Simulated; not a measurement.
Species: Sr IV. Configuration: [Ar] 3d10 4s2 4p5. Calculated with a radial shooting solver on a logarithmic mesh with Libxc functionals: Dirac Kohn-Sham, PBE, spin-unpolarised, spherical densities, finite nucleus; open shells fill j = l - 1/2 first; Fermi nuclear charge, rms radius 4.224 fm.

Radial electron density D(r) = 4 pi r^2 rho(r):

r (bohr),D(r) (e/bohr)
0.005904,12.26
0.006764,14.92
0.007749,17.98
0.008878,21.43
0.01017,25.24
0.01175,29.56
0.01346,33.75
0.01542,37.85
0.01767,41.59
0.02024,44.68
0.02319,46.82
0.02657,47.79
0.03044,47.50
0.03487,46.06
0.03995,43.88
0.04577,41.59
0.05244,40.03
0.06008,39.98
0.06883,41.92
0.07885,45.75
0.09034,50.64
0.1035,55.10
0.1186,57.43
0.1359,56.37
0.1557,51.78
0.1783,44.92
0.2043,38.17
0.2341,34.00
0.2682,33.68
0.3072,36.52
0.352,40.06
0.4033,41.40
0.462,38.78
0.5293,32.42
0.6064,24.24
0.6948,16.65
0.796,11.30
0.9193,8.408
1.053,7.457
1.207,7.026
1.382,6.267
1.584,4.964
1.815,3.398
2.079,1.982
2.382,0.9766
2.729,0.4018
3.126,0.1351
3.582,0.03604
4.104,0.007372
4.701,0.001118
5.386,0.0001211

D(r) has 3 maxima, at r = 0.0274, 0.122, 0.397 bohr, and minima at 0.0564, 0.254 bohr, inside which lie 2.07, 11.07 electrons.

Timing: the run behind this needed 0.09 s (wall time) on one thread (processor not recorded).
